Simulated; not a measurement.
Values are calculated unless marked as measured or tabulated.
Minus the highest occupied eigenvalue as an estimate of the ionisation energy, Tl20+ to Tl39+. The LB94 potential has the -1/r tail that LDA and GGA lack but no energy functional. Code: a radial shooting solver on a logarithmic mesh with Libxc functionals. Model: Dirac Kohn-Sham, LB94 model potential, spin-unpolarised, spherical densities, finite nucleus; open shells fill j = l - 1/2 first; Fermi nuclear charge, rms radius 5.4759 fm.

species	configuration	HOMO	-e(HOMO) (eV)	<r> (bohr)	IE, NIST (eV)	kind
Tl20+	[Kr] 4d10 4f13 5s2	5s1/2	573.20	0.783	570	theory
Tl21+	[Kr] 4d10 4f13 5s1	5s1/2	603.54	0.775	600	theory
Tl22+	[Kr] 4d10 4f13	4f7/2	667.51	0.438	640	theory
Tl23+	[Kr] 4d10 4f12	4f7/2	715.59	0.431	700	theory
Tl24+	[Kr] 4d10 4f11	4f7/2	764.86	0.425	760	theory
Tl25+	[Kr] 4d10 4f10	4f7/2	815.32	0.418	820	theory
Tl26+	[Kr] 4d10 4f9	4f7/2	866.94	0.412	880	theory
Tl27+	[Kr] 4d10 4f8	4f7/2	919.71	0.407	930	theory
Tl28+	[Kr] 4d10 4f7	4f7/2	973.62	0.401	990	theory
Tl29+	[Kr] 4d10 4f6	4f5/2	1035.2	0.392	1060	theory
Tl30+	[Kr] 4d10 4f5	4f5/2	1091.7	0.387	1110	theory
Tl31+	[Kr] 4d10 4f4	4f5/2	1149.3	0.382	1170	theory
Tl32+	[Kr] 4d10 4f3	4f5/2	1208.1	0.377	1230	theory
Tl33+	[Kr] 4d10 4f2	4f5/2	1267.9	0.372	1290	theory
Tl34+	[Kr] 4d10 4f1	4f5/2	1328.8	0.368	1350	theory
Tl35+	[Kr] 4d10	4d5/2	1622.0	0.392	1625	theory
Tl36+	[Kr] 4d9	4d5/2	1680.3	0.389	1681	theory
Tl37+	[Kr] 4d8	4d5/2	1739.3	0.386	1740	theory
Tl38+	[Kr] 4d7	4d5/2	1798.9	0.383	1802	theory
Tl39+	[Kr] 4d6	4d5/2	1859.2	0.380	1862	theory

Reference values: NIST Atomic Spectra Database (exp. = measured, semi-emp. = semi-empirical, theory = theoretical value adopted there). Spin polarisation and multiplet splitting are left out.

Beside tabulated values, note that spin-unpolarised runs miss the spin-polarisation part of the exchange energy of open shells.

Timing: 20 timed runs behind this took 0.07 to 0.11 s of wall time each (median 0.09 s), on one thread (processor not recorded).
